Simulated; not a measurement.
Reactions of C₂H₉FSi₂ (`C[SiH2][SiH](C)F`).

Computed with an electronic-structure code on PBE0-D4/def2-TZVP structures; ΔE is electronic, products minus reactants. CCSD(T)/CBS adds triple-zeta CCSD(T) − MP2 to the extrapolated MP2 energy (def2 sets, frozen cores). This one scheme is used for every species. DFT in def2-TZVPP. Elements past krypton have def2 core potentials. For In, Se, Sn outer-core shells are correlated without core-valence functions, which leaves a few kJ/mol of doubt a bond. Scalar relativity is left out up to krypton. Each species was taken in one conformer, which may not be the lowest.

```json
{"reaction": "`C[SiH2][SiH](C)F` + `[CH3][In]([SH])[Cl]` → `C[SiH2][SiH2]C` + `F[CH2][In]([SH])[Cl]`", "PBE0-D4 (kJ/mol)": "241", "PBE-D4 (kJ/mol)": "232", "HF/CBS(def2) (kJ/mol)": "258", "CCSD(T)/CBS(def2) (kJ/mol)": "257"}
{"reaction": "`C[SiH2][SiH](C)F` + `O=COCO` → `COCOC=O` + `C[SiH](F)[SiH3]`", "PBE0-D4 (kJ/mol)": "94", "PBE-D4 (kJ/mol)": "93", "HF/CBS(def2) (kJ/mol)": "77", "CCSD(T)/CBS(def2) (kJ/mol)": "95"}
{"reaction": "`C[SiH2][SiH](C)F` + `CC=N` → `C/C=N\\[SiH2]C` + `C[SiH2]F`", "PBE0-D4 (kJ/mol)": "-34", "PBE-D4 (kJ/mol)": "-29", "HF/CBS(def2) (kJ/mol)": "-62", "CCSD(T)/CBS(def2) (kJ/mol)": "-45"}
{"reaction": "`C[SiH2][SiH](C)F` + `FCS` → `C[SiH2]SCF` + `C[SiH2]F`", "PBE0-D4 (kJ/mol)": "-63", "PBE-D4 (kJ/mol)": "-58", "HF/CBS(def2) (kJ/mol)": "-76", "CCSD(T)/CBS(def2) (kJ/mol)": "-72"}
{"reaction": "`C[SiH2][SiH](C)F` + `OC(O)F` → `COC(O)F` + `C[SiH](F)[SiH3]`", "PBE0-D4 (kJ/mol)": "83", "PBE-D4 (kJ/mol)": "81", "HF/CBS(def2) (kJ/mol)": "69", "CCSD(T)/CBS(def2) (kJ/mol)": "83"}
{"reaction": "`C[SiH2][SiH](C)F` + `N[SiH2][SeH]` → `CN[SiH2][SeH]` + `C[SiH2][SiH2]F`", "PBE0-D4 (kJ/mol)": "86", "PBE-D4 (kJ/mol)": "85", "HF/CBS(def2) (kJ/mol)": "78", "CCSD(T)/CBS(def2) (kJ/mol)": "87"}
{"reaction": "`C[SiH2][SiH](C)F` + `[OH][SnH2][F]` → `C[SiH2][SnH2][F]` + `C[SiH](O)F`", "PBE0-D4 (kJ/mol)": "-123", "PBE-D4 (kJ/mol)": "-115", "HF/CBS(def2) (kJ/mol)": "-135", "CCSD(T)/CBS(def2) (kJ/mol)": "-126"}
{"reaction": "`C[SiH2][SiH](C)F` + `BS` → `C[SiH](F)BS` + `C[SiH3]`", "PBE0-D4 (kJ/mol)": "11", "PBE-D4 (kJ/mol)": "11", "HF/CBS(def2) (kJ/mol)": "8", "CCSD(T)/CBS(def2) (kJ/mol)": "7"}
{"reaction": "`C[SiH2][SiH](C)F` + `BS` → `BS[SiH2]C` + `C[SiH2]F`", "PBE0-D4 (kJ/mol)": "-55", "PBE-D4 (kJ/mol)": "-49", "HF/CBS(def2) (kJ/mol)": "-74", "CCSD(T)/CBS(def2) (kJ/mol)": "-65"}
{"reaction": "`C[SiH2][SiH](C)F` + `C=C([SiH3])SS` → `C[SiH](F)[SiH2]S` + `C=C([SiH3])SC`", "PBE0-D4 (kJ/mol)": "-35", "PBE-D4 (kJ/mol)": "-31", "HF/CBS(def2) (kJ/mol)": "-45", "CCSD(T)/CBS(def2) (kJ/mol)": "-38"}
```

Largest T1 diagnostic: 0.015, for `O=COCO`.

Wall times of runs on species here (5 to 14 atoms): PBE-D4/def2-TZVPP single point (27 runs), 0.66 to 5 s each on 2 to 4 threads; PBE0-D4/def2-TZVPP single point (27 runs), 0.55 to 6 s each on 2 to 4 threads; PBE0-D4/def2-TZVP relaxation (27 runs), 2.9 to 92 s each on 2 to 4 threads; CCSD(T)/def2-TZVPP single point (27 runs), 1.5 s to 5.1 min each on 2 to 4 threads, plus one NVIDIA H100 GPU for 2 of the runs; PBE0-D4/def2-TZVP vibrational analysis (21 runs), 8 s to 4.2 min each on 2 to 4 threads. They ran on various AMD EPYC, Arm Neoverse and Intel Xeon processors (where recorded). Some hosts and some GPUs were shared, and the program was a development build.
